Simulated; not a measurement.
The numbers below are computed, except where a source is named.
All-electron atom: Cn in [Rn] 5f14 6d10 7s2 (a chosen configuration; the ground configuration is not known). Level of theory: Dirac Kohn-Sham, BLYP, spin-unpolarised, spherical densities, finite nucleus; Fermi nuclear charge, rms radius 6.07 fm (estimated from 0.836 A^(1/3) + 0.57 fm) (a radial shooting solver on a logarithmic mesh with Libxc functionals).

Normalised radial functions P(r) = r R(r) (large component), r in bohr:

```
   r/bohr * 5f5/2, o 6d5/2, + 7p1/2 (the largest magnitude, 1.33, reaches the edge; | marks zero, & curves that meet)
 0.001178                             &
 0.001918                             &
   0.0031                             &+
 0.005051                             &+
 0.008162                             &+
   0.0133                             &+
  0.02149                             *&
  0.03501                             +*o
  0.05657                           + |  *o
  0.09216                            +|  o     *
   0.1489                          o  | +            *
   0.2426                        o    +        *
   0.3921              *           +  |     o
   0.6388  *                          |  +o
    1.032              *  o           |  +
    1.682             o       +    *  |
    2.718                 +  o        *
    4.427                     +     o *
    7.155                          +  &
    11.66                             &
```

5f5/2: eigenvalue -74.876 eV, 1 radial node at r = 0.299 bohr, <r> = 0.703 bohr, 90 % of the charge inside 1.06 bohr. 6d5/2: eigenvalue -6.836 eV, 3 radial nodes at r = 0.121, 0.308, 0.724 bohr, <r> = 1.83 bohr, 90 % of the charge inside 2.83 bohr. 7p1/2 (empty): eigenvalue -2.701 eV, 5 radial nodes at r = 0.0356, 0.109, 0.249, 0.525, 1.19 bohr, <r> = 3.38 bohr, 90 % of the charge inside 5.27 bohr.

Run time: the calculation behind this needed 0.28 s on one thread (processor not recorded).
